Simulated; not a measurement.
Total energies of `FC1=CCCC1(F)F`.

Cartesian coordinates in Å:
```
F 0.509 -0.036 -2.574
C 0.305 -0.131 -1.271
C 0.636 -1.133 -0.474
C 0.198 -0.866 0.932
C -0.324 0.583 0.906
C -0.414 0.972 -0.562
F -1.705 1.064 -0.997
F 0.140 2.187 -0.817
H 1.134 -2.039 -0.794
H -0.583 -1.572 1.233
H 1.019 -0.988 1.643
H -1.295 0.701 1.385
H 0.381 1.259 1.390
```

The species carries charge 0 and has multiplicity 1. The structure was optimised at the PBE0-D4/def2-TZVP level. Basis def2-TZVPP, the Gaussian-basis code of the program.

RPA on PBE orbitals: Hartree–Fock energy of these orbitals -490.66042 Eh, correlation -2.38733 Eh (frozen core).

```
functional  energy without D4 (Eh)  D4 term (kJ/mol)
       PBE              -492.72362             -28.8
      BLYP              -493.14260             -64.6
    r2SCAN              -493.02124              -7.3
      PBE0              -492.74315             -24.1
     B3LYP              -493.25678             -45.8
   r2SCANh              -492.99648              -7.6
 CAM-B3LYP              -493.08513             -24.0
   LC-ωPBE              -492.96779                 –
   ωB97M-V              -493.10974                 –
  PBE-QIDH              -492.67545                 –
```

Task: Give the same for LDA (SPW92), revPBE, B97M-V, r2SCAN0, HSE06 (plane-wave form), BHLYP, ωB97X-V, B2PLYP. (An estimate is asked.)

Result: the program gave:
```csv
functional,energy without D4 (Eh),D4 term (kJ/mol)
LDA (SPW92),-489.58680,–
revPBE,-493.09516,-98.6
B97M-V,-493.15764,–
r2SCAN0,-492.96129,-8.4
HSE06 (plane-wave form),-492.72038,-22.2
BHLYP,-493.02612,-31.6
ωB97X-V,-493.10726,–
B2PLYP,-492.92298,–
```

B3LYP takes the VWN-RPA correlation (the form of Gaussian; ORCA's B3LYP/G). HSE06 is the plane-wave form, built on full-range PBE exchange. The double hybrids freeze the cores in their second-order part.

LC-ωPBE has ω = 0.4 bohr⁻¹.

Wall-clock times of runs on this molecule (13 atoms): LC-wPBE/def2-TZVPP single point, 4 s; PBE0-D4/def2-TZVPP single point, 5 s; wB97X-V/def2-TZVPP single point, 12 s; wB97M-V/def2-TZVPP single point, 20 s; PBE0-D4/def2-TZVP relaxation, 76 s; PBE0-D4/def2-TZVP vibrational analysis, 5.9 min. They ran on 4 threads of Arm Neoverse V2. The hosts were shared, so the times are rough. The program was a development build.
